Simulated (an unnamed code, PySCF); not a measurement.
Breaking the Al1–H2 bond in AlH3O2 (SMILES [OH][AlH][OH]) (multiplicity 1 held, fragments rigid). Energies count from the point at 1.565 Å.
Geometry at that point (charge 0, multiplicity 1):
```json
[
 {"atom": "Al", "x (Å)": "-0.3508", "y (Å)": "-0.2253", "z (Å)": "-0.1869"},
 {"atom": "H", "x (Å)": "-1.5469", "y (Å)": "-1.0138", "z (Å)": "-0.8163"},
 {"atom": "O", "x (Å)": "-0.1288", "y (Å)": "1.3919", "z (Å)": "-0.6342"},
 {"atom": "H", "x (Å)": "0.5760", "y (Å)": "1.9477", "z (Å)": "-0.2982"},
 {"atom": "O", "x (Å)": "0.7340", "y (Å)": "-0.9151", "z (Å)": "0.9228"},
 {"atom": "H", "x (Å)": "0.6904", "y (Å)": "-1.8192", "z (Å)": "1.2355"}
]
```

```json
[
 {"level": "R-HF/3-21G", "energy at R = 5.007 Å (kcal/mol)": "171.15", "cost": "-"},
 {"level": "R-HF/6-31G*", "energy at R = 5.007 Å (kcal/mol)": "168.45", "cost": "-"},
 {"level": "U-HF/6-31G*", "energy at R = 5.007 Å (kcal/mol)": "70.16", "cost": "-"},
 {"level": "R-HF/cc-pV(T+d)Z", "energy at R = 5.007 Å (kcal/mol)": "160.53", "cost": "-"},
 {"level": "U-HF/cc-pV(T+d)Z", "energy at R = 5.007 Å (kcal/mol)": "69.58", "cost": "-"},
 {"level": "R-PBE/cc-pV(T+d)Z", "energy at R = 5.007 Å (kcal/mol)": "110.30", "cost": "×1"},
 {"level": "U-PBE/cc-pV(T+d)Z", "energy at R = 5.007 Å (kcal/mol)": "83.42", "cost": "-"},
 {"level": "R-r2SCAN/cc-pV(T+d)Z", "energy at R = 5.007 Å (kcal/mol)": "119.83", "cost": "×2"},
 {"level": "U-r2SCAN/cc-pV(T+d)Z", "energy at R = 5.007 Å (kcal/mol)": "85.08", "cost": "-"},
 {"level": "R-B3LYP/6-31G*", "energy at R = 5.007 Å (kcal/mol)": "124.90", "cost": "-"},
 {"level": "R-B3LYP/cc-pV(T+d)Z", "energy at R = 5.007 Å (kcal/mol)": "122.18", "cost": "×1"},
 {"level": "U-B3LYP/cc-pV(T+d)Z", "energy at R = 5.007 Å (kcal/mol)": "88.39", "cost": "-"},
 {"level": "R-wB97X-V/cc-pV(T+d)Z", "energy at R = 5.007 Å (kcal/mol)": "148.99", "cost": "×2"},
 {"level": "U-wB97X-V/cc-pV(T+d)Z", "energy at R = 5.007 Å (kcal/mol)": "90.65", "cost": "-"},
 {"level": "R-MP2/6-31G*", "energy at R = 5.007 Å (kcal/mol)": "112.62", "cost": "-"},
 {"level": "R-MP2/cc-pV(T+d)Z", "energy at R = 5.007 Å (kcal/mol)": "120.54", "cost": "-"},
 {"level": "U-MP2/cc-pV(T+d)Z", "energy at R = 5.007 Å (kcal/mol)": "85.43", "cost": "-"},
 {"level": "R-SCS-MP2/cc-pV(T+d)Z", "energy at R = 5.007 Å (kcal/mol)": "113.97", "cost": "-"},
 {"level": "U-SCS-MP2/cc-pV(T+d)Z", "energy at R = 5.007 Å (kcal/mol)": "89.04", "cost": "-"},
 {"level": "R-CCSD/cc-pV(T+d)Z", "energy at R = 5.007 Å (kcal/mol)": "96.93", "cost": "-"},
 {"level": "U-CCSD/cc-pV(T+d)Z", "energy at R = 5.007 Å (kcal/mol)": "89.23", "cost": "-"},
 {"level": "R-CCSD(T)/cc-pV(T+d)Z", "energy at R = 5.007 Å (kcal/mol)": "80.38", "cost": "×10"},
 {"level": "U-CCSD(T)/cc-pV(T+d)Z", "energy at R = 5.007 Å (kcal/mol)": "89.05", "cost": "-"},
 {"level": "CASSCF(2,2)/cc-pV(T+d)Z", "energy at R = 5.007 Å (kcal/mol)": "78.40", "cost": "-"},
 {"level": "SC-NEVPT2 on CASSCF(2,2)/cc-pV(T+d)Z", "energy at R = 5.007 Å (kcal/mol)": "83.97", "cost": "-"},
 {"level": "FIC-NEVPT4(SD) on CASSCF(2,2)/cc-pV(T+d)Z", "energy at R = 5.007 Å (kcal/mol)": "88.51", "cost": "-"},
 {"level": "FIC-MRCISD on CASSCF(2,2)/cc-pV(T+d)Z", "energy at R = 5.007 Å (kcal/mol)": "86.79", "cost": "-"},
 {"level": "FIC-MRCISD+Q on CASSCF(2,2)/cc-pV(T+d)Z", "energy at R = 5.007 Å (kcal/mol)": "88.99", "cost": "-"}
]
```

The rows run from 69.58 (U-HF/cc-pV(T+d)Z) to 171.15 kcal/mol (R-HF/3-21G). In cc-pV(T+d)Z the value moves U-HF 69.58, U-MP2 85.43, U-CCSD 89.23, U-CCSD(T) 89.05, a shift of 19.47 from U-HF to U-CCSD(T). At this long bond restricted coupled cluster breaks down: R-CCSD (96.93) ends too high and the triples of R-CCSD(T) (80.38) overshoot downwards, against 89.05 from U-CCSD(T) and 88.99 from FIC-MRCISD+Q, so both values show a failure of the method and not the bond's true energy. The 4 U-functionals in cc-pV(T+d)Z without D3 or D4 span 7.23, from U-PBE to U-wB97X-V.

Restricted levels (R-, RO-) in cc, def2 and unpolarised 6-31G sets keep to the state of the molecule at rest. U- levels take the lowest unrestricted solution at each point, which mixes spins at long bonds. Active spaces are followed from a long bond inwards. Levels need not reach the same state.

Correlated levels freeze the cores. Rows in 3-21G, 6-31G* carry no dispersion term and start afresh at each structure (6-31G* with six Cartesian d functions). MP2/6-31G* freezes PySCF's default core.

Doubts at one or more of the structures used: a restricted determinant that unrestricted orbitals would lower (R-HF/3-21G, R-HF/6-31G*, R-HF/cc-pV(T+d)Z, R-PBE/cc-pV(T+d)Z, R-r2SCAN/cc-pV(T+d)Z, R-B3LYP/6-31G*, R-B3LYP/cc-pV(T+d)Z, R-wB97X-V/cc-pV(T+d)Z, R-MP2/6-31G*, R-MP2/cc-pV(T+d)Z, R-SCS-MP2/cc-pV(T+d)Z, R-CCSD/cc-pV(T+d)Z, R-CCSD(T)/cc-pV(T+d)Z); a spin-contaminated determinant (U-HF/6-31G*, U-HF/cc-pV(T+d)Z, U-PBE/cc-pV(T+d)Z, U-r2SCAN/cc-pV(T+d)Z, U-B3LYP/cc-pV(T+d)Z, U-wB97X-V/cc-pV(T+d)Z, U-MP2/cc-pV(T+d)Z, U-SCS-MP2/cc-pV(T+d)Z, U-CCSD/cc-pV(T+d)Z, U-CCSD(T)/cc-pV(T+d)Z); other coupled-cluster roots lie near (R-CCSD/cc-pV(T+d)Z, R-CCSD(T)/cc-pV(T+d)Z); T1 above 0.05 (R-CCSD/cc-pV(T+d)Z, R-CCSD(T)/cc-pV(T+d)Z).

Codes used: the unnamed code with Gaussian orbitals; PySCF for 3-21G rows, 6-31G* rows. Each number belongs to the level named beside it.

Costs are rough ratios of core time to R-PBE/cc-pV(T+d)Z (about 5 s over the structures, on one shared machine); a dash marks a level with no comparable run of its own.
